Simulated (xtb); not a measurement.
The xtb input:
```
$ xtb mol.xyz --gfn 2 --chrg -1 --opt vtight --json

# file mol.xyz
5

C     -0.39216458     0.48794117    -0.02180903
O     -0.33240056    -0.91059190     0.03930422
H      0.60034659    -1.25654773    -0.03026839
H      0.09603965     0.89388283     0.89644349
H      0.14915074     0.85801793    -0.93503823
```

### Question
What does this run give for the HOMO-LUMO gap, total energy at the end of the optimisation?

### Answer

```
Item                                             Result
-------------------------------------------  ----------
HOMO-LUMO gap                                   8.54 eV
total energy at the end of the optimisation  -7.7979 Eh
```
